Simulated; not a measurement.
A nudged elastic band was laid between two geometries of Cl3GeH + H2O (8 atoms, charge 0, multiplicity 1).

Method: RKS B3LYP-D4/def2-SVP.

| Item | Value |
| --- | --- |
| movable images | 5 |
| climbing image | yes |
| spring | 5.0 eV/Å² |
| optimiser | quadratic models (default) |
| start path | through a guess of the saddle point |
| force threshold | 0.03 eV/Å |
| iteration limit | 60 |
| end points | relaxed |

Initial state:

```xyz
8
Properties=species:S:1:pos:R:3
Ge 0.312 0.017 -0.033
H 0.501 0.291 1.452
Cl 2.250 0.130 -0.994
Cl -0.917 1.475 -1.067
Cl -0.428 -1.971 -0.490
O -2.147 -0.093 1.413
H -2.636 0.500 0.824
H -2.401 -0.979 1.113
```

Final state:

```xyz
8
Properties=species:S:1:pos:R:3
Ge -0.258 -0.386 -0.835
H -1.242 1.209 3.317
Cl 1.833 -0.475 -0.418
Cl -0.801 1.557 -1.577
Cl -0.787 -1.851 -2.317
O -1.070 -0.725 0.692
H -2.037 -0.697 0.622
H -1.103 0.738 2.734
```

Q: Which bonds break or form, and what moves?

A: Bonds broken: Ge1–H2, O6–H8. Bonds formed: Ge1–O6, H2–H8. Cl3GeH + H2O becomes Cl3GeHO + H2.

Q: What energy profile does the band end with?

A: It converged. The highest image is number 3 of 0 to 6, 2.11 eV above the first end and 2.02 eV above the last; the last end lies 0.10 eV above the first. Neighbouring images differ by up to 1.9 eV, so the band resolves the path poorly. A vibrational analysis at the climbing image gives 2 clearly imaginary modes (1367i, 109i cm⁻¹): a point of higher order. A lower path may pass nearby, or the ends, which weren't checked, may share the extra mode. The orbitals stay closed-shell, which can raise the energy where a bond breaks towards radicals; this wasn't checked here.

| image | path coordinate (Å) | energy (eV) | Ge1–H2 (Å) | O6–H8 (Å) | Ge1–O6 (Å) |
| --- | --- | --- | --- | --- | --- |
| 0 | 0.00 | 0.00 | 1.52 | 0.97 | 2.85 |
| 1 | 1.12 | 0.06 | 1.52 | 0.97 | 2.83 |
| 2 | 2.24 | 0.26 | 1.54 | 0.97 | 2.55 |
| 3 | 3.36 | 2.11 | 1.90 | 1.28 | 1.96 |
| 4 | 4.97 | 0.27 | 3.27 | 2.17 | 1.76 |
| 5 | 6.58 | 0.10 | 4.43 | 2.49 | 1.76 |
| 6 | 8.20 | 0.10 | 4.56 | 2.51 | 1.76 |

Q: What is the geometry of the highest image?

A: 
```xyz
8
Properties=species:S:1:pos:R:3
Ge -0.316 0.028 -0.163
H 0.067 0.066 1.698
Cl 1.868 -0.002 -0.334
Cl -0.822 1.802 -1.277
Cl -0.834 -1.838 -1.152
O -1.930 0.030 0.945
H -2.586 -0.670 0.779
H -0.913 -0.046 1.722
```

Time of the run: 4.2 min on 4 threads of Arm Neoverse V2, with other jobs on the host, peak memory 0.32 GiB.
